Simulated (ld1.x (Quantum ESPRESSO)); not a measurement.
**praseodymium (Pr): RRKJ pseudisation with BP86, fully relativistic reference atom.**

Input for ld1.x (Quantum ESPRESSO) 7.5:

```
&input
   title='Pr', zed=59., rel=2, dft='BP', iswitch=3,
   config='[Xe] 4f3 5d0 6s2 6p0', rel_dist='average',
   nld=7, rlderiv=3.75, eminld=-5.0, emaxld=5.0, deld=0.02
 /
 &inputp
   pseudotype=2, tm=.false., rho0=0.01, lloc=0,
   nlcc=.false.,
   file_pseudopw='Pr.UPF', file_wfcaegen='ae.wfc', file_wfcncgen='nc.wfc', file_beta='beta', file_chi='chi'
 /
4
5P  2  1   6.00   0.00  1.75  1.75  0.0
5D  3  2   0.00   0.00  3.45  3.45  0.0
4F  4  3   3.00   0.00  1.10  1.10  0.0
5S  1  0   2.00   0.00  2.00  2.00  0.0
 &test
   configts(1)='4f3 5s2 5p6 5d0 6s2 6p0'
 /
```

Command:

```bash
ld1.x < Pr.in > Pr.out
```

Output (shortened: banner, matrices, multipoles, cross overlaps and the repeated all-electron block are left out):

```
[... start of the log left out ...]
     s(5D/5D) =  1.000000  <r> =   3.2561  <r2> =   13.0769  r(max) =   2.2478
     s(5D/5D) =  1.000000  <r> =   3.3537  <r2> =   13.8895  r(max) =   2.3047
     s(6S/6S) =  1.000000  <r> =   4.4647  <r2> =   22.5707  r(max) =   3.8476
     s(6P/6P) =  1.000000  <r> =   5.8494  <r2> =   39.1170  r(max) =   4.9405
     s(6P/6P) =  1.000000  <r> =   6.1410  <r2> =   43.1363  r(max) =   5.1938

     ------------------------ End of All-electron run ------------------------

     --------------------- Generating NC pseudopotential ---------------------

      Generating local pot.: lloc=0, matching radius rcloc =   2.0000

     Fully relativistic calculation: |psi|^2

     Wfc 5P LC norm =  0.99983546 SC norm =  0.00016452 missing  0.00000002

     Wfc 5P LC norm =  0.99985090 SC norm =  0.00014902 missing  0.00000008

     Wfc 5D LC norm =  0.99995125 SC norm =  0.00004872 missing  0.00000003

     Wfc 5D LC norm =  0.99995403 SC norm =  0.00004373 missing  0.00000225

     Wfc 4F LC norm =  0.99966525 SC norm =  0.00033474 missing  0.00000000

     Wfc 4F LC norm =  0.99967293 SC norm =  0.00032685 missing  0.00000022

      Wfc   5P  rcut= 1.729  Estimated cut-off energy=       59.12 Ry
     l=   1 Node at 0.31980705
      This function has    1 nodes for 0 < r <    1.729

 %%%%%%%%%%%%%%%%%%%%%%%%%%%%%%%%%%%%%%%%%%%%%%%%%%%%%%%%%%%%%%%%%%%%%%%%%%%%%%
     Error in routine compute_phi (1):
     phi has nodes before r_c
 %%%%%%%%%%%%%%%%%%%%%%%%%%%%%%%%%%%%%%%%%%%%%%%%%%%%%%%%%%%%%%%%%%%%%%%%%%%%%%

     stopping ...
```

The run stopped because the RRKJ expansion in Bessel functions gave a pseudo-wave with a node inside its radius.

The run took about 0.31 s on one core of a shared server CPU.
